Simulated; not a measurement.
Nudged elastic band run: ClH₆NOSiZn

Input file:

```yaml
crystal:
  periodic: [false, false, false]
  atoms:
    - { symbol: Zn, position_ang: [-0.034368, -0.590938, 0.422524] }
    - { symbol: Cl, position_ang: [1.500754, -2.075203, 0.862564] }
    - { symbol: O, position_ang: [-0.706062, 0.811585, -0.524028] }
    - { symbol: H, position_ang: [-0.276612, 1.26021, -1.231408] }
    - { symbol: "N", position_ang: [-1.746612, -0.696423, 1.744636] }
    - { symbol: H, position_ang: [-2.19063, -1.592344, 1.603143] }
    - { symbol: Si, position_ang: [-2.885963, 0.671779, 1.446013] }
    - { symbol: H, position_ang: [-3.969316, 0.545592, 2.455873] }
    - { symbol: H, position_ang: [-2.17566, 1.933198, 1.691282] }
    - { symbol: H, position_ang: [-3.476778, 0.512672, 0.112965] }
    - { symbol: H, position_ang: [-1.412053, -0.715128, 2.697137] }
basis:
  gaussian: { orbitals: def2-SVP }
hamiltonian:
  xc: hf
neb:
  order_check: false
  images: 9
  f_tol: 0.05
  max_iterations: 49
  final_atoms:
    - { symbol: Zn, position_ang: [-0.83646807, -0.00949736, -0.26950926] }
    - { symbol: Cl, position_ang: [0.84007293, -1.08933069, 2.28584722] }
    - { symbol: O, position_ang: [0.25532254, 0.47728443, -1.58527168] }
    - { symbol: H, position_ang: [1.19225684, 0.46077397, -1.47985211] }
    - { symbol: "N", position_ang: [-2.13181202, -0.50542023, 0.99128944] }
    - { symbol: H, position_ang: [-2.50465017, -1.43199198, 0.85349614] }
    - { symbol: Si, position_ang: [-3.20030044, 0.53712165, 1.86178538] }
    - { symbol: H, position_ang: [-3.57015625, -0.03255509, 3.18322107] }
    - { symbol: H, position_ang: [-2.49859662, 1.82938769, 2.07465101] }
    - { symbol: H, position_ang: [-4.47434929, 0.83849596, 1.15512365] }
    - { symbol: H, position_ang: [-0.44461944, -1.00926838, 2.20992013] }
  initial_path:
    images:
      - { positions_ang: [[-0.034368, -0.590938, 0.422524], [1.500754, -2.075203, 0.862564], [-0.706062, 0.811585, -0.524028], [-0.276612, 1.26021, -1.231408], [-1.746612, -0.696423, 1.744636], [-2.19063, -1.592344, 1.603143], [-2.885963, 0.671779, 1.446013], [-3.969316, 0.545592, 2.455873], [-2.17566, 1.933198, 1.691282], [-3.476778, 0.512672, 0.112965], [-1.412053, -0.715128, 2.697137]] }
      - { positions_ang: [[-0.0196485, -0.44071158, 0.35312683], [1.18625236, -1.65663883, 1.22189686], [-0.5416631, 0.70101426, -0.76124259], [-0.13195026, 0.88416577, -1.40158798], [-1.80543921, -0.63545278, 1.52784097], [-2.26992127, -1.49183215, 1.29845414], [-2.86878269, 0.60882751, 1.58391557], [-3.87296336, 0.30155151, 2.54602938], [-2.09303341, 1.74049264, 1.94504952], [-3.53342479, 0.68564103, 0.43532549], [-1.42272578, -0.63205737, 2.53189281]] }
      - { positions_ang: [[-0.004929, -0.29048517, 0.28372966], [0.87175072, -1.23807465, 1.58122971], [-0.37726419, 0.59044352, -0.99845718], [0.01271148, 0.50812153, -1.57176795], [-1.86426642, -0.57448257, 1.31104594], [-2.34921254, -1.3913203, 0.99376527], [-2.85160237, 0.54587602, 1.72181815], [-3.77661071, 0.05751103, 2.63618576], [-2.01040683, 1.54778727, 2.19881704], [-3.59007159, 0.85861006, 0.75768598], [-1.43339855, -0.54898675, 2.36664862]] }
      - { positions_ang: [[0.0097905, -0.14025875, 0.21433249], [0.55724908, -0.81951048, 1.94056257], [-0.21286529, 0.47987278, -1.23567178], [0.15737322, 0.1320773, -1.74194793], [-1.92309362, -0.51351235, 1.0942509], [-2.42850381, -1.29080845, 0.68907641], [-2.83442206, 0.48292454, 1.85972072], [-3.68025807, -0.18652946, 2.72634215], [-1.92778024, 1.35508191, 2.45258456], [-3.64671838, 1.03157909, 1.08004647], [-1.44407133, -0.46591612, 2.20140444]] }
      - { positions_ang: [[0.02451, 0.00996766, 0.14493533], [0.24274744, -0.4009463, 2.29989542], [-0.04846638, 0.36930204, -1.47288637], [0.30203496, -0.24396693, -1.9121279], [-1.98192083, -0.45254213, 0.87745587], [-2.50779507, -1.1902966, 0.38438755], [-2.81724175, 0.41997305, 1.9976233], [-3.58390542, -0.43056994, 2.81649853], [-1.84515365, 1.16237654, 2.70635208], [-3.70336518, 1.20454811, 1.40240696], [-1.4547441, -0.3828455, 2.03616025]] }
      - { positions_ang: [[0.0392295, 0.16019408, 0.07553816], [-0.0717542, 0.01761787, 2.65922828], [0.11593252, 0.2587313, -1.71010096], [0.44669669, -0.62001117, -2.08230788], [-2.04074804, -0.39157192, 0.66066084], [-2.58708634, -1.08978476, 0.07969868], [-2.80006144, 0.35702156, 2.13552587], [-3.48755278, -0.67461043, 2.90665491], [-1.76252707, 0.96967118, 2.9601196], [-3.76001197, 1.37751714, 1.72476745], [-1.46541688, -0.29977487, 1.87091606]] }
      - { positions_ang: [[-0.13591002, 0.12625579, 0.00652867], [0.11061123, -0.20377184, 2.58455207], [0.14381052, 0.30244193, -1.68513511], [0.59580872, -0.40385414, -1.96181673], [-2.05896083, -0.41434158, 0.72678656], [-2.57059911, -1.1582262, 0.23445817], [-2.88010924, 0.39304158, 2.08077777], [-3.50407347, -0.54619936, 2.96196814], [-1.90974098, 1.14161448, 2.78302588], [-3.90287944, 1.26971291, 1.61083869], [-1.26125739, -0.44167357, 1.93871687]] }
      - { positions_ang: [[-0.31104953, 0.0923175, -0.06248081], [0.29297665, -0.42516155, 2.50987586], [0.17168853, 0.34615256, -1.66016925], [0.74492075, -0.18769711, -1.84132557], [-2.07717363, -0.43711124, 0.79291228], [-2.55411187, -1.22666764, 0.38921767], [-2.96015704, 0.4290616, 2.02602968], [-3.52059417, -0.41778829, 3.01728137], [-2.05695489, 1.31355779, 2.60593216], [-4.0457469, 1.16190867, 1.49690993], [-1.0570979, -0.58357227, 2.00651769]] }
      - { positions_ang: [[-0.48618905, 0.05837922, -0.1314903], [0.47534208, -0.64655127, 2.43519965], [0.19956653, 0.38986318, -1.63520339], [0.89403278, 0.02845992, -1.72083442], [-2.09538642, -0.4598809, 0.859038], [-2.53762464, -1.29510909, 0.54397716], [-3.04020484, 0.46508162, 1.97128158], [-3.53711486, -0.28937722, 3.07259461], [-2.2041688, 1.48550109, 2.42883845], [-4.18861436, 1.05410444, 1.38298117], [-0.85293842, -0.72547098, 2.0743185]] }
      - { positions_ang: [[-0.66132856, 0.02444093, -0.20049978], [0.65770751, -0.86794098, 2.36052343], [0.22744454, 0.43357381, -1.61023754], [1.04314481, 0.24461694, -1.60034326], [-2.11359922, -0.48265056, 0.92516372], [-2.5211374, -1.36355053, 0.69873665], [-3.12025264, 0.50110163, 1.91653348], [-3.55363556, -0.16096616, 3.12790784], [-2.35138271, 1.65744439, 2.25174473], [-4.33148182, 0.9463002, 1.26905241], [-0.64877893, -0.86736968, 2.14211932]] }
      - { positions_ang: [[-0.83646807, -0.00949736, -0.26950926], [0.84007293, -1.08933069, 2.28584722], [0.25532254, 0.47728443, -1.58527168], [1.19225684, 0.46077397, -1.47985211], [-2.13181202, -0.50542023, 0.99128944], [-2.50465017, -1.43199198, 0.85349614], [-3.20030044, 0.53712165, 1.86178538], [-3.57015625, -0.03255509, 3.18322107], [-2.49859662, 1.82938769, 2.07465101], [-4.47434929, 0.83849596, 1.15512365], [-0.44461944, -1.00926838, 2.20992013]] }
```

Launched with:

```bash
$ dft run input.yaml --threads 2 --pin off --max-ram 3072MiB --backend cpu --events-out ev --progress --plain --runs-dir out
```

Output, in part (warnings, iteration lines):

```
NEB end point (image 0): max|allowed force component| = 1.297e-2 eV/Å (the criterion of neb.relax_end_points is 1.000e-2)
NEB end point (image 10): max|allowed force component| = 2.928e-2 eV/Å (the criterion of neb.relax_end_points is 1.000e-2)
NEB iter   1: max|band force component| = 3.222e1 eV/Å  barrier→ = 9.0764 eV  barrier← = 7.1158 eV  Δτ_max = 0.2000 Å  (409 SCF iters)
NEB iter   2: max|band force component| = 5.860e0 eV/Å  barrier→ = 3.6265 eV  barrier← = 1.6658 eV  Δτ_max = 0.2000 Å  (336 SCF iters)
NEB iter   3: max|band force component| = 5.580e0 eV/Å  barrier→ = 2.2203 eV  barrier← = 0.2596 eV  Δτ_max = 0.2000 Å  (343 SCF iters)
NEB iter   4: max|band force component| = 2.970e0 eV/Å  barrier→ = 2.1464 eV  barrier← = 0.1857 eV  Δτ_max = 0.2000 Å  (341 SCF iters)
NEB iter   5: max|band force component| = 1.667e1 eV/Å  barrier→ = 3.5424 eV  barrier← = 1.5817 eV  Δτ_max = 0.1001 Å  (344 SCF iters)
NEB iter   6: max|band force component| = 4.598e0 eV/Å  barrier→ = 2.1653 eV  barrier← = 0.2046 eV  Δτ_max = 0.2000 Å  (340 SCF iters)
NEB iter   7: max|band force component| = 2.138e0 eV/Å  barrier→ = 2.1183 eV  barrier← = 0.1577 eV  Δτ_max = 0.2000 Å  (337 SCF iters)
NEB iter   8: max|band force component| = 9.047e-1 eV/Å  barrier→ = 2.0804 eV  barrier← = 0.1198 eV  Δτ_max = 0.1998 Å  (339 SCF iters)
NEB iter   9: max|band force component| = 2.083e0 eV/Å  barrier→ = 2.1078 eV  barrier← = 0.1471 eV  Δτ_max = 0.1029 Å  (339 SCF iters)
NEB iter  10: max|band force component| = 7.199e-1 eV/Å  barrier→ = 2.0300 eV  barrier← = 0.0693 eV  Δτ_max = 0.2000 Å  (341 SCF iters)
NEB iter  11: max|band force component| = 2.247e0 eV/Å  barrier→ = 2.1791 eV  barrier← = 0.2184 eV  Δτ_max = 0.1023 Å  (339 SCF iters)
NEB iter  12: max|band force component| = 7.304e-1 eV/Å  barrier→ = 2.0258 eV  barrier← = 0.0651 eV  Δτ_max = 0.2000 Å  (344 SCF iters)
NEB iter  13: max|band force component| = 4.220e-1 eV/Å  barrier→ = 2.0319 eV  barrier← = 0.0712 eV  CI = image 8  Δτ_max = 0.1876 Å  (342 SCF iters)
NEB iter  14: max|band force component| = 3.672e-1 eV/Å  barrier→ = 2.0160 eV  barrier← = 0.0553 eV  CI = image 8  Δτ_max = 0.2000 Å  (342 SCF iters)
NEB iter  15: max|band force component| = 1.471e0 eV/Å  barrier→ = 2.0818 eV  barrier← = 0.1211 eV  CI = image 9  Δτ_max = 0.1009 Å  (341 SCF iters)
NEB iter  16: max|band force component| = 1.180e0 eV/Å  barrier→ = 2.0695 eV  barrier← = 0.1088 eV  CI = image 9  Δτ_max = 0.1998 Å  (343 SCF iters)
NEB iter  17: max|band force component| = 5.296e-1 eV/Å  barrier→ = 2.0272 eV  barrier← = 0.0665 eV  CI = image 9  Δτ_max = 0.2000 Å  (344 SCF iters)
NEB iter  18: max|band force component| = 4.874e-1 eV/Å  barrier→ = 2.0242 eV  barrier← = 0.0635 eV  CI = image 9  Δτ_max = 0.1982 Å  (341 SCF iters)
NEB iter  19: max|band force component| = 4.579e-1 eV/Å  barrier→ = 2.0069 eV  barrier← = 0.0463 eV  CI = image 9  Δτ_max = 0.1003 Å  (347 SCF iters)
NEB iter  20: max|band force component| = 3.231e-1 eV/Å  barrier→ = 2.0163 eV  barrier← = 0.0557 eV  CI = image 9  Δτ_max = 0.1003 Å  (346 SCF iters)
NEB iter  21: max|band force component| = 2.840e-1 eV/Å  barrier→ = 2.0242 eV  barrier← = 0.0635 eV  CI = image 9  Δτ_max = 0.0976 Å  (345 SCF iters)
NEB iter  22: max|band force component| = 2.863e-1 eV/Å  barrier→ = 2.0144 eV  barrier← = 0.0537 eV  CI = image 9  Δτ_max = 0.0999 Å  (344 SCF iters)
NEB iter  23: max|band force component| = 2.997e-1 eV/Å  barrier→ = 2.0082 eV  barrier← = 0.0475 eV  CI = image 9  Δτ_max = 0.0983 Å  (346 SCF iters)
NEB iter  24: max|band force component| = 2.286e-1 eV/Å  barrier→ = 1.9953 eV  barrier← = 0.0347 eV  CI = image 9  Δτ_max = 0.0985 Å  (344 SCF iters)
NEB iter  25: max|band force component| = 1.761e-1 eV/Å  barrier→ = 1.9957 eV  barrier← = 0.0350 eV  CI = image 9  Δτ_max = 0.1998 Å  (348 SCF iters)
NEB iter  26: max|band force component| = 8.950e-1 eV/Å  barrier→ = 2.2555 eV  barrier← = 0.2948 eV  CI = image 7  Δτ_max = 0.1001 Å  (337 SCF iters)
NEB iter  27: max|band force component| = 7.829e-1 eV/Å  barrier→ = 2.1921 eV  barrier← = 0.2315 eV  CI = image 7  Δτ_max = 0.2000 Å  (347 SCF iters)
NEB iter  28: max|band force component| = 5.790e-1 eV/Å  barrier→ = 2.1031 eV  barrier← = 0.1424 eV  CI = image 7  Δτ_max = 0.2000 Å  (340 SCF iters)
NEB iter  29: max|band force component| = 4.524e-1 eV/Å  barrier→ = 2.0897 eV  barrier← = 0.1290 eV  CI = image 7  Δτ_max = 0.2000 Å  (345 SCF iters)
NEB iter  30: max|band force component| = 5.047e-1 eV/Å  barrier→ = 2.0807 eV  barrier← = 0.1201 eV  CI = image 7  Δτ_max = 0.1003 Å  (346 SCF iters)
NEB iter  31: max|band force component| = 2.084e-1 eV/Å  barrier→ = 2.0690 eV  barrier← = 0.1084 eV  CI = image 7  Δτ_max = 0.1002 Å  (345 SCF iters)
NEB iter  32: max|band force component| = 1.269e-1 eV/Å  barrier→ = 2.0632 eV  barrier← = 0.1025 eV  CI = image 7  Δτ_max = 0.1005 Å  (346 SCF iters)
NEB iter  33: max|band force component| = 3.202e-1 eV/Å  barrier→ = 2.0585 eV  barrier← = 0.0979 eV  CI = image 7  Δτ_max = 0.0502 Å  (343 SCF iters)
NEB iter  34: max|band force component| = 1.836e-1 eV/Å  barrier→ = 2.0568 eV  barrier← = 0.0961 eV  CI = image 7  Δτ_max = 0.1000 Å  (348 SCF iters)
NEB iter  35: max|band force component| = 1.389e-1 eV/Å  barrier→ = 2.0554 eV  barrier← = 0.0947 eV  CI = image 7  Δτ_max = 0.0987 Å  (344 SCF iters)
NEB iter  36: max|band force component| = 2.321e-1 eV/Å  barrier→ = 2.0549 eV  barrier← = 0.0942 eV  CI = image 7  Δτ_max = 0.0510 Å  (347 SCF iters)
NEB iter  37: max|band force component| = 5.632e-1 eV/Å  barrier→ = 2.0548 eV  barrier← = 0.0941 eV  CI = image 7  Δτ_max = 0.0249 Å  (350 SCF iters)
NEB iter  38: max|band force component| = 1.795e-1 eV/Å  barrier→ = 2.0548 eV  barrier← = 0.0941 eV  CI = image 7  Δτ_max = 0.0500 Å  (352 SCF iters)
NEB iter  39: max|band force component| = 2.708e-1 eV/Å  barrier→ = 2.0548 eV  barrier← = 0.0941 eV  CI = image 7  Δτ_max = 0.0250 Å  (350 SCF iters)
NEB iter  40: max|band force component| = 8.090e-2 eV/Å  barrier→ = 2.0548 eV  barrier← = 0.0941 eV  CI = image 7  Δτ_max = 0.0507 Å  (342 SCF iters)
NEB iter  41: max|band force component| = 6.262e-1 eV/Å  barrier→ = 2.0547 eV  barrier← = 0.0941 eV  CI = image 7  Δτ_max = 0.0251 Å  (352 SCF iters)
NEB iter  42: max|band force component| = 1.831e-1 eV/Å  barrier→ = 2.0547 eV  barrier← = 0.0941 eV  CI = image 7  Δτ_max = 0.0495 Å  (351 SCF iters)
NEB iter  43: max|band force component| = 1.085e-1 eV/Å  barrier→ = 2.0547 eV  barrier← = 0.0941 eV  CI = image 7  Δτ_max = 0.0504 Å  (349 SCF iters)
NEB iter  44: max|band force component| = 3.130e-1 eV/Å  barrier→ = 2.0547 eV  barrier← = 0.0941 eV  CI = image 7  Δτ_max = 0.0252 Å  (351 SCF iters)
NEB iter  45: max|band force component| = 8.886e-2 eV/Å  barrier→ = 2.0547 eV  barrier← = 0.0941 eV  CI = image 7  Δτ_max = 0.0495 Å  (353 SCF iters)
NEB iter  46: max|band force component| = 3.332e-1 eV/Å  barrier→ = 2.0547 eV  barrier← = 0.0941 eV  CI = image 7  Δτ_max = 0.0251 Å  (353 SCF iters)
NEB iter  47: max|band force component| = 6.778e-2 eV/Å  barrier→ = 2.0547 eV  barrier← = 0.0941 eV  CI = image 7  Δτ_max = 0.0507 Å  (352 SCF iters)
NEB iter  48: max|band force component| = 3.241e-1 eV/Å  barrier→ = 2.0547 eV  barrier← = 0.0941 eV  CI = image 7  Δτ_max = 0.0256 Å  (337 SCF iters)
NEB iter  49: max|band force component| = 8.799e-2 eV/Å  barrier→ = 2.0547 eV  barrier← = 0.0941 eV  CI = image 7  Δτ_max = 0.0506 Å  (351 SCF iters)
Error: NEB band did not converge after 49 iterations: max|band force component| = 8.80e-2 eV/Å (threshold 5.0e-2); raise `neb.max_iterations` in a new run, which can start from the last band evaluated (`neb.initial_path`, with `crystal.atoms` and `neb.final_atoms` set to its first and last images), …
```

It did not converge within its limit. The band didn't meet its force threshold, so its energies are provisional: the largest band force was still 0.09 eV/Å, and over the last iterations the top stayed at 2.05 eV. The orbitals stay closed-shell, which can raise the energy where a bond breaks towards radicals; this wasn't checked here.

Final band (atoms are numbered from 1 in the order of the input):

```csv
image,path coordinate (Å),energy (kJ/mol),Zn1–Cl2 (Å),N5–H11 (Å),Cl2–H11 (Å)
0,0.00,0.0,2.18,1.01,3.70
1,0.77,0.8,2.18,1.01,3.57
2,1.54,3.5,2.18,1.01,3.39
3,2.30,7.5,2.19,1.01,3.18
4,3.07,11.2,2.20,1.01,2.97
5,3.84,17.7,2.22,1.01,2.66
6,4.61,49.2,2.32,1.03,2.14
7,5.38,198.3,2.77,1.56,1.40
8,5.64,193.1,2.96,1.82,1.32
9,5.90,189.9,3.14,2.04,1.29
10,6.16,189.2,3.24,2.14,1.29
```

The run took 14 min on 2 threads of Arm Neoverse V2, with other jobs on the host, peak memory 0.34 GiB.
